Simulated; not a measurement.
Correlation energies from several functionals, in hartree. Species: H 1s1; Sb [Kr] 4d10 5s2 5p3; Mt4+ [Rn] 5f14 6d5; Ga3+ [Ar] 3d10; Sr [Kr] 5s2. All-electron calculation, non-relativistic Kohn-Sham, r2SCAN, spin-polarised, spherical densities, point nucleus; meta-GGA in the generalised Kohn-Sham scheme. Program: a radial shooting solver on a logarithmic mesh with Libxc functionals. Every spin shell is full or empty, so the densities are truly spherical. Functionals are evaluated on that one density, not self-consistently.

functional           H       Sb     Mt4+     Ga3+       Sr
PW92         -0.022090  -4.8339  -11.601  -2.6262  -3.4405
VWN5         -0.022049  -4.8554  -11.647  -2.6388  -3.4556
Wigner               0  -2.6493  -5.6427  -1.5082  -1.9968
LYP                  0  -2.5538  -5.9021  -1.3901  -1.8339
P86         -0.0024891  -3.0668  -7.8370  -1.5711  -2.1127
PW91        -0.0064440  -2.9209  -7.5052  -1.5094  -2.0066
OP (B88)             0  -2.4748  -5.8278  -1.3576  -1.7657
TPSS                 0  -2.7047  -7.0106  -1.3917  -1.8542
r2SCAN               0  -2.7142  -7.0492  -1.3919  -1.8688

Cost: 5 timed runs behind this needed 0.05 to 0.32 s of wall time each (median 0.2 s), on one thread (processor not recorded).
